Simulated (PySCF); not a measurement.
Radial density of Bh¹⁰⁵⁺ (bohrium, charge +105)

BLYP, 1s2, closed-shell 1S. Computed with PySCF 2.14 in an even-tempered Gaussian basis (17 s from 450 bohr⁻², ratio 2; 7 p from 680 bohr⁻², ratio 2.2; 4 d from 2000 bohr⁻², ratio 2.2; 4 f from 3100 bohr⁻², ratio 2.2; 3 g from 4600 bohr⁻², ratio 2.2; 2 h from 6900 bohr⁻², ratio 2.2), with no relativity, point nucleus.

| r (bohr) | 4πr²ρ (e/bohr) |
| --- | --- |
| 0.000236 | 0.5157 |
| 0.000397 | 1.410 |
| 0.000668 | 3.764 |
| 0.00112 | 9.662 |
| 0.00189 | 23.20 |
| 0.00318 | 49.83 |
| 0.00534 | 88.70 |
| 0.00899 | 115.2 |
| 0.0151 | 88.10 |
| 0.0254 | 27.69 |
| 0.0428 | 1.954 |
| 0.0719 | 0.01116 |

A non-relativistic calculation at this Z misses sizeable relativistic shifts.
